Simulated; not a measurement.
Species: Er IV. Configuration: [Xe] 4f11. Calculated with a radial shooting solver on a logarithmic mesh with Libxc functionals: scalar-relativistic Kohn-Sham, exchange-only r2SCAN, spin-polarised, spherical densities, finite nucleus; open shells are filled with parallel spins first (spin-orbit coupling, left out, can overturn this in heavy ions); meta-GGA in the generalised Kohn-Sham scheme; Fermi nuclear charge, rms radius 5.2516 fm.

Radial electron density D(r) = 4 pi r^2 rho(r):

| r (bohr) | D(r) (e/bohr) | spin D(r) |
|---|---|---|
| 0.002243 | 18.25 | 0.000102 |
| 0.002944 | 26.59 | 0.000147 |
| 0.003895 | 37.96 | 0.000206 |
| 0.005153 | 51.97 | 0.000275 |
| 0.006818 | 67.39 | 0.000342 |
| 0.00895 | 81.12 | 0.000390 |
| 0.01184 | 90.17 | 0.000403 |
| 0.01567 | 91.00 | 0.000391 |
| 0.02057 | 85.27 | 0.000417 |
| 0.02721 | 81.10 | 0.000580 |
| 0.036 | 89.71 | 0.000774 |
| 0.04726 | 109.8 | 0.000335 |
| 0.06253 | 122.6 | -0.00128 |
| 0.08273 | 109.9 | 0.00153 |
| 0.1095 | 92.94 | 0.0388 |
| 0.1437 | 101.8 | 0.193 |
| 0.1901 | 107.7 | 0.645 |
| 0.2515 | 74.22 | 1.58 |
| 0.3302 | 49.78 | 2.92 |
| 0.4369 | 58.71 | 4.08 |
| 0.578 | 52.20 | 4.06 |
| 0.7587 | 29.29 | 3.03 |
| 1.004 | 16.26 | 1.73 |
| 1.328 | 10.53 | 0.681 |
| 1.757 | 4.836 | 0.134 |
| 2.307 | 1.264 | 0.000119 |
| 3.052 | 0.1520 | -0.00388 |
| 4.038 | 0.007592 | -0.000452 |

D(r) has 4 maxima, at r = 0.0140, 0.0630, 0.175, 0.477 bohr, and minima at 0.0268, 0.114, 0.338 bohr, inside which lie 1.92, 11.09, 29.60 electrons.

Cost: the calculation behind this needed 0.2 s of wall time on one thread (processor not recorded).
